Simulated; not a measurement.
All-electron atom: Cf6+ in [Rn] 5f6.

Calculated with a radial shooting solver on a logarithmic mesh with Libxc functionals: scalar-relativistic Kohn-Sham, exchange-only LDA, spin-polarised, spherical densities, point nucleus; open shells are filled with parallel spins first (spin-orbit coupling, left out, can overturn this in heavy ions).

Energy parts (hartree):
part                   energy
total             -32911.6869
kinetic            39975.4162
electron-nucleus  -84228.1788
Hartree            11842.0838
exchange            -501.0081

Orbitals (lengths in bohr, moments of r in powers of bohr; r(max) is where P^2 peaks):
orbital  occ.  eigenvalue (hartree)    r(max)
1s up       1             -4991.295  0.007190
1s down     1             -4991.295  0.007190
2s up       1             -959.0913   0.04364
2s down     1             -959.0892   0.04364
2p up       3             -777.1130   0.03808
2p down     3             -777.1110   0.03808
3s up       1             -249.3197    0.1241
3s down     1             -249.2846    0.1241
3p up       3             -199.6127    0.1287
3p down     3             -199.5759    0.1287
3d up       5             -160.9250    0.1055
3d down     5             -160.8951    0.1055
4s up       1             -68.09672    0.2755
4s down     1             -68.07058    0.2755
4p up       3             -51.91821    0.2979
4p down     3             -51.89371    0.2980
4d up       5             -37.20488    0.3004
4d down     5             -37.17767    0.3004
4f up       7             -22.13453    0.2573
4f down     7             -22.09682    0.2574
5s up       1             -17.99458    0.5626
5s down     1             -17.87602    0.5617
5p up       3             -12.81931    0.6291
5p down     3             -12.67278    0.6277
5d up       5              -7.79657    0.7017
5d down     5              -7.62996    0.6996
5f up       6              -3.12321    0.8420
5f down     0              -2.95786    0.8404
6s up       1              -4.92076     1.153
6s down     1              -4.77724     1.157
6p up       3              -3.52662     1.357
6p down     3              -3.42027     1.369
6d up       0              -2.20931     1.715
6d down     0              -2.14945     1.743
7s up       0              -1.97646     2.372
7s down     0              -1.94471     2.403

The highest occupied level is 5f up at -84.987 eV. For comparison, the ionisation energy in NIST's Atomic Spectra Database is 91 eV (theoretical). In exact Kohn-Sham theory the highest level is minus the ionisation energy, but local and semilocal functionals leave it too shallow, through self-interaction and a potential that decays too fast; potentials with the right tail come closer. Summed over all electrons, <r^2> = 39.50 bohr^2, which gives a Langevin (diamagnetic) susceptibility term of -31.3 x 10^-6 cm^3/mol.

Run time: the calculation behind this took 0.39 s on one thread (processor not recorded).
